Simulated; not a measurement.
Consider the ligand exchange at the Si–S bond: `[OH][InH][S][SiH2]F` + `[AlH2][SH]` → `F[SiH2][S][AlH2]` + `[OH][InH][SH]`.

Gas-phase electronic energies from the program, PBE0-D4/def2-TZVP geometries. CBS: MP2 limit from def2 TZ/QZ plus the TZ coupled-cluster correction, frozen cores. This one scheme is used for every species. Elements past krypton have def2 core potentials. For In outer-core shells are correlated without core-valence functions, which leaves a few kJ/mol of doubt a bond. One conformer a species, not always the lowest. Close contacts that the SMILES don't draw, and that count in the energies: F···In 2.62 Å in `[OH][InH][S][SiH2]F`.

```csv
species,CCSD(T)/CBS(def2) energy (Eh)
`[OH][InH][S][SiH2]F`,-1054.17978
`[AlH2][SH]`,-641.61836
`F[SiH2][S][AlH2]`,-1031.18703
`[OH][InH][SH]`,-664.60891
```

Work out ΔE.

ΔE = (-1031.18703) + (-664.60891) − (-1054.17978) − (-641.61836) = 0.00220 Eh = +5.8 kJ/mol.

Largest T1 diagnostic among the species: 0.016.

In def2-TZVPP, CCSD(T) changes the Hartree–Fock value by +4.0 kJ/mol (the triples alone add +1.0 kJ/mol) and MP2 changes it by +3.7 kJ/mol.

Wall times of runs on species here (5 to 9 atoms): PBE0-D4/def2-TZVPP single point (4 runs), 1.6 to 5 s each; PBE0-D4/def2-TZVP vibrational analysis (3 runs), 32 s to 3 min each. They ran on 2 to 4 threads of various AMD EPYC and Arm Neoverse processors (where recorded). Some hosts were shared, so the times are rough. The program was a development build.
